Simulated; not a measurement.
Reaction (isomerisation): `C/C(F)=[CH]/[GeH3]` → `C/[C]([GeH3])=C\F`

Isolated molecules relaxed with PBE0-D4/def2-TZVP; ΔE leaves out vibrations. CBS: MP2 limit from def2 TZ/QZ plus the TZ coupled-cluster correction, frozen cores. Double bonds are as drawn, so ΔE can hold a change between cis and trans. DFT in def2-TZVPP. For Ge outer-core shells are correlated without core-valence functions, which leaves a few kJ/mol of doubt a bond. Scalar relativity is left out up to krypton.

```json
{"level": "PBE", "ΔE (eV)": "0.18"}
{"level": "CCSD/def2-TZVPP", "ΔE (eV)": "0.18"}
```

**Question.** What does CCSD(T)/CBS give? (Best estimate.)

**Answer.** The calculation gave: +0.16 eV. The listed levels differ from it by 0.02, 0.02 eV.

Largest T1 diagnostic among the species: 0.012.

In def2-TZVPP, CCSD(T) changes the Hartree–Fock value by −0.06 eV (the triples alone add −0.01 eV) and MP2 changes it by −0.07 eV.

CCSD(T)/CBS has its own doubt, a few kJ/mol and more with outer-core shells, so smaller differences from it don't rank the levels.

Wall-clock times of runs on species here (12 atoms): PBE0-D4/def2-TZVPP single point (2 runs), 3.9 to 4 s each; CCSD(T)/def2-TZVPP single point (2 runs), 6.5 min each. They ran on 4 threads of Arm Neoverse V1. The hosts were shared, so the times are rough. The program was a development build.
